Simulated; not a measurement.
`F[CH2][Zn][F]`. Total charge 0; spin multiplicity 1.

```xyz
6

F    -0.2016   -0.9067    1.4727
C    -0.6099   -0.2283    0.3291
Zn    0.9391    0.4334   -0.6413
F     2.3345    1.0289   -1.5144
H    -1.1968   -0.9186   -0.2832
H    -1.2653    0.5912    0.6370
```

(1) What are the harmonic wavenumbers in cm⁻¹ at PBE0-D4/def2-TZVP (finite differences of forces, unscaled)? (Best estimate.)

(2) Is this a minimum?

(3) Give the ideal-gas thermochemistry at 298.15 K and 1 bar (rigid rotor, harmonic oscillator; point group Cs, symmetry number 1).

(4) And at 400, 500, 600, 800 and 1000 K?

(5) Rotational constants (cm⁻¹)?

## Answers

(1) Computed: 106, 141, 258, 539, 691, 702, 1046, 1251, 1276, 1466, 3051, 3108.

(2) Yes, all 12 modes are real.

(3) Zero-point energy 81.6 kJ/mol; H(298) − E = 97.6 kJ/mol; entropy 312.2 J/(mol·K), of which translation 168.3, rotation 105.7, vibration 38.3; G(298) − E = 4.5 kJ/mol.

(4) 
| T (K) | H − E (kJ/mol) | S (J/mol/K) | G − E (kJ/mol) |
| --- | --- | --- | --- |
| 400 | 105.4 | 334.7 | -28.4 |
| 500 | 114.0 | 353.7 | -62.9 |
| 600 | 123.2 | 370.5 | -99.1 |
| 800 | 143.2 | 399.3 | -176.2 |
| 1000 | 164.8 | 423.3 | -258.5 |

(5) 0.9766, 0.07466, 0.07027.

Wall times of runs on this molecule (6 atoms): PBE0-D4/def2-TZVP relaxation, 23 s; PBE0-D4/def2-TZVP vibrational analysis, 56 s. They ran on 2 threads of Arm Neoverse V1. The hosts were shared, and the program was a development build.
